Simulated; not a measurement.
The numbers below are computed, except where a source is named.
Task: Md LXXI, 31 electrons, occupied as [Ar] 3d10 4s2 4p1. Code: a radial shooting solver on a logarithmic mesh with Libxc functionals. Model: Dirac Kohn-Sham, LB94 model potential, spin-unpolarised, spherical densities, finite nucleus; open shells fill j = l - 1/2 first; Fermi nuclear charge, rms radius 5.89 fm (estimated from 0.836 A^(1/3) + 0.57 fm). Some entries of the table are withheld. Estimate them.

orbital  occ.  eigenvalue (hartree)  <r> (bohr)
1s1/2       2             -5548.302     0.01180
2s1/2       2                   (1)     0.04848
2p1/2       2             -1183.908     0.03858
2p3/2       4             -954.9166     0.05006
3s1/2       2                   (2)      0.1252
3p1/2       2             -420.7793      0.1165
3p3/2       4             -364.6610      0.1357
3d3/2       4             -343.2536      0.1160
3d5/2       6             -332.3275      0.1216
4s1/2       2                   (3)      0.2474
4p1/2       1                   (4)         (5)
4p3/2       0                   (6)         (7)

Result: 
(1) 2s1/2 eigenvalue (hartree): -1214.397
(2) 3s1/2 eigenvalue (hartree): -434.7484
(3) 4s1/2 eigenvalue (hartree): -216.1873
(4) 4p1/2 eigenvalue (hartree): -210.0184
(5) 4p1/2 <r> (bohr): 0.2413
(6) 4p3/2 eigenvalue (hartree): -189.9205
(7) 4p3/2 <r> (bohr): 0.2683

Timing: the run behind this took 0.09 s on one thread (processor not recorded).
